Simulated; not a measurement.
The numbers below are computed, except where a source is named.
Task: Spin polarisation of the 6p2 shell in the bismuth ion Bi+. Start: [Hg] 6p(up 1, down 1); electrons of 6p are moved from spin down to spin up, other shells keep equal spins. Level of theory: scalar-relativistic Kohn-Sham, LDA (Slater exchange, Perdew-Wang correlation), spin-polarised, spherical densities, point nucleus (a radial shooting solver on a logarithmic mesh with Libxc functionals). Estimate the energy gained and the exchange splitting at a moment of 2 Bohr magnetons.

Result: At moment 2 the spin-polarisation energy is -0.590 eV and the 6p exchange splitting 1.199 eV, that is 0.600 eV per Bohr magneton; E = -I m^2/4 would give I = 0.590 eV.

Cost: two timed runs behind this needed 0.36 s of wall time each, on one thread (processor not recorded).
